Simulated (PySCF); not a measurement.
Atomic charges against the basis set

C₄H₉B.
Cartesian coordinates in Å at the PBE0-D3(BJ)/def2-SVP level; atoms count from 1:
```
atom  x, y, z in Å
C1    -1.5641    1.2604    0.3763
C2    -0.6510    0.2684    0.3620
C3    -1.0458   -1.1584    0.6250
B4     0.8244    0.6605    0.0493
C5     2.0158   -0.3510   -0.0066
H6    -2.6280    1.0793    0.5772
H7    -1.2689    2.2961    0.1833
H8    -0.8241   -1.7965   -0.2467
H9    -2.1167   -1.2626    0.8564
H10   -0.4728   -1.5812    1.4665
H11    1.0556    1.8406   -0.1299
H12    2.6911   -0.1437   -0.8529
H13    1.7399   -1.4157   -0.0123
H14    2.6308   -0.1701    0.8969
```

PBE0 throughout (PySCF), one geometry, spherical d and f functions. One conformer (not necessarily the lowest) at the PBE0-D3(BJ)/def2-SVP geometry, without solvent, vibrations or thermal averaging. The first 7 of 10 kinds of atom are listed.

Mulliken charges (e):

```
        basis  functions      C1      C2      C3      B4      C5      H6      H7
       STO-3G         34  -0.139  -0.096  -0.239  +0.228  -0.341  +0.079  +0.088
        6-31G         63  -0.365  -0.020  -0.559  +0.361  -0.737  +0.153  +0.172
     pcSseg-0         63  -0.331  -0.504  -0.634  +0.636  -1.063  +0.217  +0.228
       6-31G*         88  -0.407  +0.091  -0.597  +0.212  -0.713  +0.165  +0.183
      cc-pVDZ        115  -0.009  -0.171  -0.046  +0.035  -0.156  +0.034  +0.050
     def2-SVP        115  -0.046  -0.161  -0.017  +0.015  -0.167  +0.041  +0.062
     pcSseg-1        130  -0.092  -0.523  -0.200  +0.373  -0.543  +0.112  +0.126
6-311+G(2d,p)        189  -0.562  +0.550  -0.730  +0.235  -0.665  +0.115  +0.131
  aug-cc-pVDZ        196  +0.621  +0.561  +0.323  -0.485  +0.539  -0.457  -0.537
    def2-TZVP        209  -0.236  -0.011  -0.403  +0.039  -0.448  +0.121  +0.138
     IGLO-III        265  -0.208  -0.084  -0.391  +0.341  -0.528  +0.095  +0.122
      cc-pVTZ        276  -0.224  -0.022  -0.287  +0.062  -0.361  +0.109  +0.127
     pcSseg-2        306  -0.040  -0.370  -0.007  +0.373  -0.205  +0.047  +0.069
```

IAO charges (e):

```csv
basis,functions,C1,C2,C3,B4,C5,H6,H7
STO-3G,34,-0.206,-0.138,-0.394,+0.173,-0.527,+0.131,+0.135
6-31G,63,-0.252,-0.099,-0.433,+0.152,-0.582,+0.143,+0.154
pcSseg-0,63,-0.230,-0.109,-0.421,+0.141,-0.571,+0.138,+0.148
6-31G*,88,-0.235,-0.108,-0.412,+0.163,-0.566,+0.137,+0.149
cc-pVDZ,115,-0.240,-0.102,-0.412,+0.152,-0.565,+0.138,+0.150
def2-SVP,115,-0.231,-0.103,-0.401,+0.153,-0.556,+0.134,+0.146
pcSseg-1,130,-0.240,-0.106,-0.410,+0.154,-0.567,+0.138,+0.150
"6-311+G(2d,p)",189,-0.251,-0.104,-0.423,+0.156,-0.583,+0.142,+0.154
aug-cc-pVDZ,196,-0.252,-0.102,-0.421,+0.154,-0.580,+0.142,+0.154
def2-TZVP,209,-0.250,-0.104,-0.423,+0.156,-0.583,+0.142,+0.154
IGLO-III,265,-0.252,-0.104,-0.424,+0.156,-0.585,+0.143,+0.155
cc-pVTZ,276,-0.250,-0.104,-0.424,+0.155,-0.584,+0.142,+0.154
pcSseg-2,306,-0.251,-0.104,-0.423,+0.157,-0.584,+0.142,+0.154
```

Hirshfeld charges (e):

```tsv
basis	functions	C1	C2	C3	B4	C5	H6	H7
STO-3G	34	-0.028	-0.058	-0.038	+0.156	-0.110	+0.026	+0.029
6-31G	63	-0.066	-0.055	-0.099	+0.144	-0.174	+0.042	+0.046
pcSseg-0	63	-0.058	-0.054	-0.103	+0.143	-0.181	+0.043	+0.045
6-31G*	88	-0.064	-0.058	-0.099	+0.143	-0.175	+0.043	+0.046
cc-pVDZ	115	-0.062	-0.059	-0.109	+0.146	-0.187	+0.043	+0.046
def2-SVP	115	-0.063	-0.059	-0.112	+0.148	-0.192	+0.043	+0.047
pcSseg-1	130	-0.065	-0.062	-0.116	+0.155	-0.193	+0.045	+0.047
6-311+G(2d,p)	189	-0.067	-0.072	-0.116	+0.153	-0.192	+0.046	+0.048
aug-cc-pVDZ	196	-0.071	-0.068	-0.123	+0.155	-0.200	+0.048	+0.049
def2-TZVP	209	-0.068	-0.066	-0.119	+0.151	-0.195	+0.046	+0.048
IGLO-III	265	-0.070	-0.067	-0.124	+0.153	-0.199	+0.047	+0.048
cc-pVTZ	276	-0.068	-0.063	-0.119	+0.151	-0.196	+0.046	+0.048
pcSseg-2	306	-0.070	-0.065	-0.124	+0.154	-0.200	+0.047	+0.048
```

Q: Which scheme is steadiest as the basis changes?

A: Largest range over the bases for any column: IAO 0.06 e, Hirshfeld 0.09 e, Mulliken 1.60 e. IAO charges move least and Mulliken charges most, counted in e. Without the minimal STO-3G basis the ranges are IAO 0.03, Hirshfeld 0.03, Mulliken 1.60 e.

Q: How much do the charges still move between the two largest bases, cc-pVTZ and pcSseg-2?

A: At most, over all atoms: Mulliken 0.348 e, IAO 0.001 e, Hirshfeld 0.005 e.

Q: What do the same runs give for the total energy, the frontier levels and the dipole moment?

A: 
```
        basis  energy (Eh)  HOMO (eV)  LUMO (eV)  μ (D)
       STO-3G    -180.2554      -5.95       1.17   0.56
        6-31G    -182.3921      -7.48      -1.17   0.67
     pcSseg-0    -182.0360      -7.78      -1.45   0.66
       6-31G*    -182.4273      -7.46      -1.17   0.66
      cc-pVDZ    -182.4404      -7.58      -1.36   0.69
     def2-SVP    -182.3014      -7.64      -1.40   0.68
     pcSseg-1    -182.4088      -7.71      -1.49   0.67
6-311+G(2d,p)    -182.4825      -7.69      -1.52   0.70
  aug-cc-pVDZ    -182.4494      -7.68      -1.52   0.70
    def2-TZVP    -182.4950      -7.69      -1.50   0.70
     IGLO-III    -182.5023      -7.69      -1.52   0.70
      cc-pVTZ    -182.4931      -7.67      -1.47   0.71
     pcSseg-2    -182.4974      -7.70      -1.52   0.69
```

The dipole is fixed by the density alone, so its range of 0.15 D shows that the density itself changes with the basis, not only its division among atoms.

Run times: 13 timed runs behind this (inputs of 14 atoms) took 2.8 to 43 s of wall time each (median 12 s), on one thread of Arm Neoverse V1 or Arm Neoverse V2. For example: PBE0/STO-3G NMR shielding, 2.8 s; PBE0/6-31G NMR shielding, 5.1 s; PBE0/cc-pVDZ NMR shielding, 9.6 s; PBE0/6-311+G(2d,p) NMR shielding, 19 s; PBE0/IGLO-III NMR shielding, 32 s; PBE0/pcSseg-2 NMR shielding, 43 s. Each time covers all that its run computed. The hosts were shared with other jobs.
